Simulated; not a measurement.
Consider the formal exchange of groups at a B–P bond: `CBP` + fluoromethane → `CBCF` + PH₃.

Calculated with an electronic-structure code (gas phase, PBE0-D4/def2-TZVP geometries, no zero-point term in ΔE). CBS: MP2 limit from def2 TZ/QZ plus the TZ coupled-cluster correction, frozen cores. This one scheme is used for every species. Functionals use def2-TZVPP. One conformer a species, not always the lowest.

```json
{"level": "PBE0-D4", "ΔE (kJ/mol)": "27.1"}
{"level": "r2SCAN0-D4", "ΔE (kJ/mol)": "25.7"}
```

**Question.** What does CCSD(T)/CBS give? (Estimate.)

**Answer.** The program gave: +26.1 kJ/mol. The listed levels differ from it by 1.0, -0.4 kJ/mol.

Largest T1 diagnostic among the species: 0.015.

At CCSD(T), def2-SVP lies −3.3 kJ/mol from the extrapolated value and def2-TZVPP −1.6 kJ/mol. Leaving LDA and LC-ωPBE aside and taking each functional with its dispersion term where it has one, the values, not all of them listed here, spread over 11.7 kJ/mol, from ωB97M-V to revPBE-D4. LDA lies −3.9 kJ/mol from PBE without D4. In def2-TZVPP, CCSD(T) changes the Hartree–Fock value by +6.9 kJ/mol (the triples alone add +2.5 kJ/mol) and MP2 changes it by +9.9 kJ/mol.

CCSD(T)/CBS has its own doubt, a few kJ/mol and more with outer-core shells, so smaller differences from it don't rank the levels.

Wall times of runs on species here (4 to 10 atoms): CCSD(T)/def2-SVP single point (4 runs), 0.2 to 3.1 s each; PBE0-D4/def2-TZVP vibrational analysis (4 runs), 7.5 to 92 s each. They ran on 2 threads of Intel Xeon Platinum 8375C or Intel Xeon Platinum 8559C (where recorded). Some hosts were shared, and the program was a development build.
